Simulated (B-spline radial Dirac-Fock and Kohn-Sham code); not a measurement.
**Elastic scattering of 1 keV electrons by neutral flerovium**

The computed values come from a radial finite-basis atomic code: relativistic (Dirac) partial waves in the static field of the Dirac-Fock atom with Furness-McCarthy exchange, without polarisation or absorption potentials.

```
θ (°)  dσ/dΩ (Å²/sr)  Sherman function
    0           63.7             0.000
    1           60.9             0.000
    2           53.4             0.000
    3           43.8             0.000
    5           25.9            -0.001
    7           14.4            -0.001
   10           5.98             0.001
   15           1.73             0.015
   20          0.843             0.034
   25          0.534             0.028
   30          0.323            -0.012
   40         0.0920            -0.208
   50          0.103             0.054
   60          0.121             0.233
   70         0.0386             0.470
   80        0.00808            -0.909
   90         0.0809            -0.221
  100          0.105            -0.096
  110         0.0335            -0.063
  120        0.00713            -0.558
  130         0.0679            -0.121
  140         0.0773            -0.085
  150        0.00938            -0.138
  160         0.0426             0.038
  170          0.231             0.005
  180          0.349             0.000
```

The total elastic cross section is 3.50 Å², the first transport cross section 0.805 Å² and the second, weighted with (3/2) sin²θ, 0.927 Å². The mean deflection is ⟨1 − cos θ⟩ = 0.230, and 11 % of the collisions scatter beyond 90°.

On this grid of angles the cross section has minima near 40°, 80°, 120°, 150°, from interference among the few low partial waves with large phase shifts.

Phase shifts modulo π (rad) for κ = −1 to −5: 1.020, 1.528, -0.733, 0.082, 0.970.
